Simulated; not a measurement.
The nobelium ion No3+, 99 electrons, occupied as [Rn] 5f12 6f1 (not the ground configuration).

Method: scalar-relativistic Kohn-Sham, PBEsol, spin-unpolarised, spherical densities, point nucleus; computed with a radial shooting solver on a logarithmic mesh with Libxc functionals.

Energy parts (eV):
total: -995423.23
kinetic: 1238858.79
electron-nucleus: -2579620.72
Hartree: 360638.04
exchange-correlation: -15299.33

Orbitals (lengths in bohr, moments of r in powers of bohr):
| orbital | occ. | eigenvalue (eV) | <r^2> | <r> |
|---|---|---|---|---|
| 1s | 2 | -150471.6 | 0.0001915 | 0.01157 |
| 2s | 2 | -29349.94 | 0.002824 | 0.04857 |
| 2p | 6 | -23294.14 | 0.002707 | 0.04692 |
| 3s | 2 | -7673.836 | 0.01818 | 0.1259 |
| 3p | 6 | -6033.941 | 0.02052 | 0.1329 |
| 3d | 10 | -4851.049 | 0.01727 | 0.1216 |
| 4s | 2 | -2096.359 | 0.08216 | 0.2698 |
| 4p | 6 | -1564.129 | 0.09946 | 0.2960 |
| 4d | 10 | -1113.415 | 0.1074 | 0.3057 |
| 4f | 14 | -663.4155 | 0.1006 | 0.2945 |
| 5s | 2 | -518.0109 | 0.3311 | 0.5442 |
| 5p | 6 | -346.1328 | 0.4318 | 0.6203 |
| 5d | 10 | -189.8786 | 0.5769 | 0.7130 |
| 5f | 12 | -47.1548 | 1.135 | 0.9749 |
| 6s | 2 | -104.1524 | 1.542 | 1.176 |
| 6p | 6 | -62.8642 | 2.400 | 1.464 |
| 6f | 1 | -11.5959 | 21.67 | 4.403 |

The highest occupied level is 6f at -11.596 eV. The density falls to 0.001 e/bohr^3 at r = 4.56 bohr.

Time and hardware: the calculation behind this took 0.28 s on one thread (processor not recorded).
